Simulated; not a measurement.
A set of 12 reactions (ligand exchange), with CCSD(T)/CBS values in kJ/mol:

```csv
reaction,ΔE
`C[SiH2]C=O` + `[NH2][ZnH]` → `C[SiH2][NH][ZnH]` + `C=O`,-83.4
`O/C([SiH3])=C\Cl` + `[OH][GeH2][SH]` → `[SiH3][O][GeH2][SH]` + `O/C=C\Cl`,-100.9
`[SiH3]/C=C/Cl` + `[OH][In]([Cl])[O][SiH3]` → `[SiH3][O][In]([Cl])[O][SiH3]` + `C=CCl`,-95.5
`CO[SiH2]S[SiH](F)F` + `[SH][GeH3]` → `F[SiH](F)[S][GeH3]` + `CO[SiH2]S`,0.2
`BNC(C)C` + `[AlH2][SH]` → `B[S][AlH2]` + `CC(C)N`,73.6
`OC([SiH3])S` + H₂S → `[SiH3]S` + `OCS`,-72.0
`B[SiH](B)F` + `CNCN` → `BN(C)CN` + `B[SiH2]F`,-176.4
`F[CH]([SiH3])[SnH3]` + CH₃OH → `C[O][SnH3]` + `FC[SiH3]`,-39.3
`O[SiH](O)N[Si](F)(F)F` + `O[Si](F)(F)F` → `O[SiH](O)O[Si](F)(F)F` + `N[Si](F)(F)F`,-55.9
`CN([SiH2]O)[SiH2]O` + `N[SiH2]N` → `N[SiH2]N[SiH2]O` + `CN[SiH2]O`,-6.4
`F[SiH]([SiH3])C[SiH3]` + `CB(C)O` → `CB(C)O[SiH3]` + `C[SiH](F)[SiH3]`,-76.8
`C[B](C)[GeH3]` + H₂S → `CB(C)S` + GeH₄,-98.4
```

Program: an electronic-structure code. Geometries: PBE0-D4/def2-TZVP. ΔE: electronic, gas phase. CBS: MP2 limit from def2 TZ/QZ plus the TZ coupled-cluster correction, frozen cores. This one scheme is used for every species. Double bonds are as drawn, so ΔE can hold a change between cis and trans. DFT in def2-TZVPP. B3LYP here is the variant with VWN-RPA as its local correlation; programs differ in this. def2 core potentials past Kr. For Ge, In, Sn outer-core shells are correlated without core-valence functions, which leaves a few kJ/mol of doubt a bond. Scalar relativity is left out up to krypton. Each species was taken in one conformer, which may not be the lowest.

(1) Give the mean, mean absolute and largest difference (level minus CCSD(T)/CBS, kJ/mol) for: PBE0-D4, B3LYP-D4, ωB97X-V, ωB97M-V, B2PLYP, PBE, HF/def2-TZVPP, MP2/def2-TZVPP, CCSD/def2-TZVPP, HF/def2-QZVPP, MP2/def2-QZVPP, HF/CBS(def2), MP2/CBS(def2), CCSD/CBS(def2). (Best estimate.)

The largest T1 diagnostic in the set is 0.016, for `[NH2][ZnH]` (customary mark 0.02).

CCSD(T)/CBS is a level of theory with its own doubt, and the functionals carry their triple-zeta basis error, so these figures describe this set and don't rank the functionals.

Answers

(1) Computed: 
```csv
level,mean,mean absolute,largest
PBE0-D4,3.8,4.8,11.0
B3LYP-D4,0.4,2.2,6.5
ωB97X-V,0.5,1.9,4.0
ωB97M-V,1.0,2.1,4.3
B2PLYP,-2.3,3.4,-6.2
PBE,6.1,8.2,19.9
HF/def2-TZVPP,-11.4,13.1,-24.4
MP2/def2-TZVPP,-2.0,2.7,-10.8
CCSD/def2-TZVPP,-1.4,1.9,-4.7
HF/def2-QZVPP,-12.2,13.9,-26.3
MP2/def2-QZVPP,-2.2,2.5,-9.6
HF/CBS(def2),-12.3,14.0,-26.6
MP2/CBS(def2),-1.9,2.3,-8.6
CCSD/CBS(def2),-1.3,2.2,-4.1
```

Wall-clock times of runs on species here (3 to 15 atoms): PBE0-D4/def2-TZVPP single point (47 runs), 0.25 to 19 s each on 2 to 4 threads, plus one NVIDIA H100 GPU for 5 of the runs; B97M-V/def2-TZVPP single point (39 runs), 0.55 to 49 s each on 2 to 4 threads, plus one NVIDIA H100 GPU for 2 of the runs; PBE0-D4/def2-TZVP relaxation (47 runs), 0.6 s to 5 min each on 2 to 4 threads, plus one NVIDIA H100 GPU for 7 of the runs; PBE0-D4/def2-TZVP vibrational analysis (38 runs), 2.9 s to 7 min each on 2 to 4 threads, plus one NVIDIA H100 GPU for 3 of the runs. They ran on various AMD EPYC, Arm Neoverse and Intel Xeon processors (where recorded). Some hosts and some GPUs were shared, and the program was a development build.
